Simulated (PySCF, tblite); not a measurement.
Isomers of C2H10O2Si2. Method: GFN2-xTB as coded in tblite; computed harmonic values from a numerical Hessian at the method's own geometry, unscaled. Against measured fundamentals such values can be off by several per cent, at times by over 20. Modes of hydrogen on silicon can be 10 to 20 % off. One conformer each.

Electronic energies: PBE0/pcSseg-1 single points on the GFN2-xTB geometries (PySCF, gas phase).

| SMILES | electronic energy, lowest = 0 (kJ/mol) |
| --- | --- |
| C[SiH2]OCO[SiH3] | 262.6 |
| O[SiH2]OCC[SiH3] | 237.6 |
| CO[SiH2]O[SiH2]C | 103.8 |
| CO[Si@@H](O)[SiH2]C | 203.8 |
| COC[Si@H](O)[SiH3] | 366.9 |
| C[SiH2]O[Si@H](C)O | 0.0 |
| CO[SiH2][SiH2]OC | 328.0 |
| CC(O[SiH3])O[SiH3] | 289.6 |

Problem. How do GFN2-xTB zero-point energies change the relative energies?

Solution. 
| SMILES | ZPE (kJ/mol) | of it from modes above 1550 cm⁻¹ | electronic (kJ/mol) | with ZPE, lowest = 0 (kJ/mol) | lowest mode (cm⁻¹) | rings |
| --- | --- | --- | --- | --- | --- | --- |
| C[SiH2]O[Si@H](C)O | 304.3 | 171.2 | 0.0 | 0.0 | 3i | 0 |
| CO[SiH2]O[SiH2]C | 302.0 | 161.3 | 103.8 | 101.5 | 17 | 0 |
| CO[Si@@H](O)[SiH2]C | 305.2 | 168.8 | 203.8 | 204.6 | 19 | 0 |
| O[SiH2]OCC[SiH3] | 297.2 | 160.0 | 237.6 | 230.4 | 37 | 0 |
| C[SiH2]OCO[SiH3] | 297.9 | 156.6 | 262.6 | 256.1 | 37 | 0 |
| CC(O[SiH3])O[SiH3] | 293.4 | 153.1 | 289.6 | 278.7 | 49 | 0 |
| CO[SiH2][SiH2]OC | 302.3 | 157.7 | 328.0 | 326.0 | 34 | 0 |
| COC[Si@H](O)[SiH3] | 298.0 | 162.0 | 366.9 | 360.5 | 23 | 0 |

The zero-point energies span 11.8 kJ/mol, from `CC(O[SiH3])O[SiH3]` to `CO[Si@@H](O)[SiH2]C`. Slightly imaginary modes are left out of the zero-point energy: `C[SiH2]O[Si@H](C)O` 3.3i cm⁻¹. The order is unchanged.

Problem. And how do the electronic energies of GFN2-xTB itself compare?

Solution. `C[SiH2]O[Si@H](C)O` 10.7; `CO[SiH2]O[SiH2]C` 0.0; `CO[Si@@H](O)[SiH2]C` 202.9; `O[SiH2]OCC[SiH3]` 136.7; `C[SiH2]OCO[SiH3]` 121.6; `CC(O[SiH3])O[SiH3]` 72.1; `CO[SiH2][SiH2]OC` 183.6; `COC[Si@H](O)[SiH3]` 350.9 kJ/mol, lowest = 0. Against the energies above, taken from the same isomer `C[SiH2]O[Si@H](C)O`, the largest difference is 228.2 kJ/mol.

Problem. What do entropy and thermal enthalpy add at 298.15 K and 1 bar (rigid rotor, harmonic oscillator, one conformer each)?

Solution. 
```
            SMILES  point group  symmetry number  S (J/(mol K))  H − H(0) (kJ/mol)  ZPE + H − H(0) − TS (kJ/mol)
  O[SiH2]OCC[SiH3]           C1                1          419.0              29.36                         201.6
  C[SiH2]OCO[SiH3]           C1                1          413.4              28.86                         203.5
CC(O[SiH3])O[SiH3]           C1                1          405.0              28.30                         201.0
  CO[SiH2][SiH2]OC           C1                1          429.9              30.57                         204.7
```

Not tabulated: `C[SiH2]O[Si@H](C)O` (lowest mode only 3i cm⁻¹); `CO[SiH2]O[SiH2]C` (lowest mode only 17 cm⁻¹); `CO[Si@@H](O)[SiH2]C` (lowest mode only 19 cm⁻¹); `COC[Si@H](O)[SiH3]` (lowest mode only 23 cm⁻¹).

Wall-clock times with 16 atoms in the input: PBE0/pcSseg-1 NMR shielding in PySCF (8 runs), 23 to 47 s each. They ran on one thread of various Arm Neoverse and Intel Xeon processors. The times give a sense of scale. The hosts were shared with other jobs.
